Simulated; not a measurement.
`B[CH2][SnH2][CH3]` + `O[SiH](S)Cl` → `BO[SiH](S)Cl` + `[CH3][SnH2][CH3]`  (ligand exchange at a B–C bond)

Isolated molecules relaxed with PBE0-D4/def2-TZVP; ΔE leaves out vibrations. CCSD(T)/CBS is the MP2 limit (def2-TZVPP, def2-QZVPP) plus CCSD(T) − MP2 in def2-TZVPP, frozen cores. def2 core potentials past Kr. For Sn outer-core shells are correlated without core-valence functions, which leaves a few kJ/mol of doubt a bond. Each species was taken in one conformer, which may not be the lowest.

| species | MP2/def2-QZVPP energy (Eh) |
| --- | --- |
| `B[CH2][SnH2][CH3]` | -320.07145 |
| `O[SiH](S)Cl` | -1223.61738 |
| `BO[SiH](S)Cl` | -1249.01934 |
| `[CH3][SnH2][CH3]` | -294.70375 |

(1) Work out ΔE.

Largest T1 diagnostic among the species: 0.012.

## Answers

(1) ΔE = (-1249.01934) + (-294.70375) − (-320.07145) − (-1223.61738) = -0.03426 Eh = -89.9 kJ/mol. CCSD(T)/CBS gives -91.2 kJ/mol.

In def2-TZVPP, CCSD(T) changes the Hartree–Fock value by +23.4 kJ/mol (the triples alone add +3.3 kJ/mol) and MP2 changes it by +26.4 kJ/mol. From PBE to PBE0 (25 % exact exchange), in def2-TZVPP and without D4, ΔE moves by −3.5 kJ/mol.

Wall times of runs on species here (7 to 13 atoms): PBE0-D4/def2-TZVPP single point (4 runs), 1.1 to 4.2 s each; PBE0-D4/def2-TZVP vibrational analysis (2 runs), 62 s to 1.8 min each. They ran on 2 to 4 threads of various AMD EPYC, Arm Neoverse and Intel Xeon processors. The hosts were shared, and the program was a development build.
